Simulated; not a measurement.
The zirconium ion Zr2+, 38 electrons, occupied as [Kr] 4d2 (the NIST ground configuration).

Calculated with a radial shooting solver on a logarithmic mesh with Libxc functionals: scalar-relativistic Kohn-Sham, PBEsol, spin-unpolarised, spherical densities, finite nucleus; Fermi nuclear charge, rms radius 4.2694 fm.

Energy parts (eV):
| part | energy |
|---|---|
| total | -97844.072 |
| kinetic | 100595.075 |
| electron-nucleus | -235106.700 |
| Hartree | 39701.483 |
| exchange-correlation | -3033.929 |

Orbitals (lengths in bohr, moments of r in powers of bohr; <r^-3> diverges for s and p1/2):
| orbital | occ. | eigenvalue (eV) | <1/r> | <r^-3> |
|---|---|---|---|---|
| 1s | 2 | -17827.59 | 41.23 | - |
| 2s | 2 | -2482.841 | 9.245 | - |
| 2p | 6 | -2216.194 | 9.010 | 2152 |
| 3s | 2 | -418.7728 | 3.138 | - |
| 3p | 6 | -331.9157 | 2.980 | 346.1 |
| 3d | 10 | -189.2254 | 2.740 | 45.04 |
| 4s | 2 | -68.9266 | 1.117 | - |
| 4p | 6 | -46.8781 | 0.9797 | 45.44 |
| 4d | 2 | -17.2660 | 0.6591 | 2.906 |

The highest occupied level is 4d at -17.266 eV. For comparison, the ionisation energy in NIST's Atomic Spectra Database is 23.170 eV (semi-empirical). In exact Kohn-Sham theory the highest level is minus the ionisation energy, but local and semilocal functionals leave it too shallow, through self-interaction and a potential that decays too fast; potentials with the right tail come closer. The density falls to 0.001 e/bohr^3 at r = 3.64 bohr. The electron density at the nucleus is 7.596e+04 e/bohr^3 (large components only).

Beside tabulated values, note that spin-unpolarised runs miss the spin-polarisation part of the exchange energy of open shells.

The calculation behind this took 0.09 s (wall time) on one thread of Arm Neoverse V2. The host was shared with other jobs, which can slow a run.
